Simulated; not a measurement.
Species: Tl2+. Configuration: [Xe] 4f14 5d10 6s1.

Calculated with a radial shooting solver on a logarithmic mesh with Libxc functionals: Dirac Kohn-Sham, PBE, spin-unpolarised, spherical densities, finite nucleus; Fermi nuclear charge, rms radius 5.4759 fm.

Energy parts (eV):
| part | energy |
|---|---|
| total | -551917.22 |
| kinetic | 638969.41 |
| electron-nucleus | -1392737.71 |
| Hartree | 212229.02 |
| exchange-correlation | -10377.95 |

Orbitals (lengths in bohr, moments of r in powers of bohr; r(max) is where P^2 peaks):
orbital  occ.  eigenvalue (eV)       <r^4>   r(max)      <r^2>      <r>
1s1/2       2        -85450.73   3.762e-07  0.01003  0.0003691  0.01632
2s1/2       2        -15217.27  0.00005419  0.05837   0.005550  0.06808
2p1/2       2        -14613.30  0.00003201  0.04279   0.003911  0.05589
2p3/2       4        -12547.87  0.00005093  0.05039   0.005095  0.06468
3s1/2       2        -3645.466    0.001961   0.1642    0.03599   0.1770
3p1/2       2        -3371.836    0.001701   0.1530    0.03273   0.1674
3p3/2       4        -2912.670    0.002394   0.1684    0.03909   0.1835
3d3/2       4        -2459.175    0.001576   0.1309    0.02987   0.1595
3d5/2       6        -2361.106    0.001745   0.1351    0.03159   0.1644
4s1/2       2        -827.4425     0.04332   0.3695     0.1732   0.3916
4p1/2       2        -709.3077     0.04586   0.3672     0.1760   0.3931
4p3/2       4        -597.6788     0.06370   0.3985     0.2077   0.4274
4d3/2       4        -404.4141     0.07443   0.3903     0.2170   0.4333
4d5/2       6        -383.5842     0.08213   0.3998     0.2281   0.4444
5s1/2       2        -148.4270       1.081   0.8092     0.8650   0.8783
4f5/2       6        -134.1377      0.1337   0.3558     0.2594   0.4645
4f7/2       8        -129.5386      0.1415   0.3603     0.2667   0.4710
5p1/2       2        -108.7745       1.494   0.8505      1.001   0.9419
5p3/2       4         -88.5739       2.203   0.9287      1.212    1.036
5d3/2       4         -34.5131       7.401    1.095      2.071    1.334
5d5/2       6         -32.2600       8.626    1.129      2.229    1.383
6s1/2       1         -25.3544       50.47    1.998      5.816    2.275
6p1/2       0         -17.4730       105.9    2.343      8.336    2.718
6p3/2       0         -15.5268       152.1    2.599      10.05    2.989

The highest occupied level is 6s1/2 at -25.354 eV. The electron density at the nucleus is 2.523e+06 e/bohr^3. The density falls to 0.001 e/bohr^3 at r = 3.61 bohr. Summed over all electrons, <r^2> = 44.15 bohr^2, which gives a Langevin (diamagnetic) susceptibility term of -35 x 10^-6 cm^3/mol.

The run behind this took 0.14 s of wall time on one thread (processor not recorded).
